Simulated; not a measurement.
The gradient vanishes at this geometry of MoH4.

```xyz
5

Mo     0.2080    -0.1987     0.6008
H      1.5579     0.3902    -0.2172
H     -0.1266     1.2588    -0.1020
H     -1.2609     0.1137    -0.0884
H     -0.3783    -1.5639    -0.1934
```
Charge 0, spin multiplicity 1.

Question: Minimum or saddle, according to B3LYP (VWN5)/def2-TZVP with def2 ECPs, unrestricted?

Answer: Minimum. Modes (cm⁻¹): 248, 524, 807, 825, 882, 1896, 1919, 1992, 2011. At this level the state lies 21.0 kcal/mol above the end found at multiplicity 3. With <S²> = 1.00, this M_S = 0 solution mixes singlet and triplet and is not a pure singlet. Spin–orbit coupling is left out, which matters for heavy atoms.
